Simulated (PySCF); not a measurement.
Match the calculated data to a structure.

- UV, first state: lowest singlet excitation: 4.19 eV (296 nm, f = 0.000) [TDDFT wB97X-D/def2-SVPD]
- Rotational structure: rotational constants A, B, C: 2.746, 2.385, 1.747 GHz [GFN2-xTB]
- Polarisability: 74.5 au [wB97X-D/def2-SVPD]
- Dipole: 2.93 D [wB97X-D/def2-SVPD]
- UV, strongest line: among the 8 lowest singlet transitions: S7 at 8.36 eV (148 nm, f = 0.041) [TDDFT wB97X-D/def2-SVPD]
- Triplet: lowest triplet excitation (Tamm–Dancoff): 3.64 eV [TDA wB97X-D/def2-SVPD]

The electronic properties come from PySCF, for the isolated species, density fitting. Levels stand in brackets. The structure is a single GFN2-xTB conformer in the gas phase; no vibrational or solvent corrections.

Question: Which candidate is it?
A. `C1CCCOCC1`
B. `C/C=C(/C)COC`
C. `CC(C)[C@@H](C)C=O`
D. `CC[C@@H](C)C(C)=O`

Answer: C. It is `CC(C)[C@@H](C)C=O`. Numbering: `[CH3:1][CH:2]([CH3:3])[C@@H:4]([CH3:5])[CH:6]=[O:7]`. Its formula, C6H12O, gives 1 degree of unsaturation: 0 rings and 1 π bond in the structure found. The optimised geometry has point group C1 and is an asymmetric top.

The others, at the same levels:
- `CC[C@@H](C)C(C)=O` fails: its computed lowest singlet excitation is 4.48 eV (277 nm, f = 0.000) (against 4.19 eV), lowest triplet excitation (Tamm–Dancoff) is 3.97 eV (against 3.64 eV) and rotational constant A is 3.064 GHz (against 2.746 GHz).
- `C/C=C(/C)COC` fails: its computed lowest singlet excitation is 6.83 eV (181 nm, f = 0.005) (against 4.19 eV), lowest triplet excitation (Tamm–Dancoff) is 4.47 eV (against 3.64 eV) and strongest line among the 8 lowest singlet transitions is S3 at 7.13 eV (174 nm, f = 0.388) (against S7 at 8.36 eV).
- `C1CCCOCC1` fails: its computed lowest singlet excitation is 7.36 eV (168 nm, f = 0.017) (against 4.19 eV), lowest triplet excitation (Tamm–Dancoff) is 7.25 eV (against 3.64 eV) and strongest line among the 8 lowest singlet transitions is S3 at 8.12 eV (153 nm, f = 0.045) (against S7 at 8.36 eV).

Each candidate is one conformer, not necessarily the lowest. The conformers computed, where there is a choice (atom-mapped SMILES and torsion angles):
- `[CH3:1][CH:2]([CH3:3])[C@@H:4]([CH3:5])[CH:6]=[O:7]`: C1–C2–C4–C5 163°, C2–C4–C6–O7 83°
- `[CH3:1][CH2:2][C@@H:3]([CH3:4])[C:5]([CH3:6])=[O:7]`: C1–C2–C3–C4 173°, C2–C3–C5–C6 141°
- `[CH3:1]/[CH:2]=[C:3](/[CH3:4])[CH2:5][O:6][CH3:7]`: C2–C3–C5–O6 -113°, C3–C5–O6–C7 69°

Timing: 4 timed runs behind this (TDDFT wB97X-D/def2-SVPD; inputs of 19 atoms) took 50 to 60 s of wall time each, on one thread (processor not recorded).
